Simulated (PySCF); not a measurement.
Electron correlation in Sb⁻ (antimony, charge -1)

[Kr] 4d10 5s2 5p4, high-spin 3P determinant. Calculation: PySCF 2.14, in x2c-TZVPPall with one added diffuse shell each of s, p, d, f type (9s7p5d3f, 76 functions); scalar relativity by spin-free X2C-1e. Frozen: [Ar] 3d10; 24 electrons correlated.

```
  level  correlation energy (mhartree)
   CCSD                        -409.94
    (T)                         -11.17
CCSD(T)                        -421.11
```

Diagnostics: T1 = 0.0097, D1 = 0.0432, largest double amplitude 0.046.

Cost of the coupled-cluster step: of the order of 60 core-seconds, for 24 correlated electrons.

This basis was not built for core-valence correlation, so the inner-shell part is incomplete.
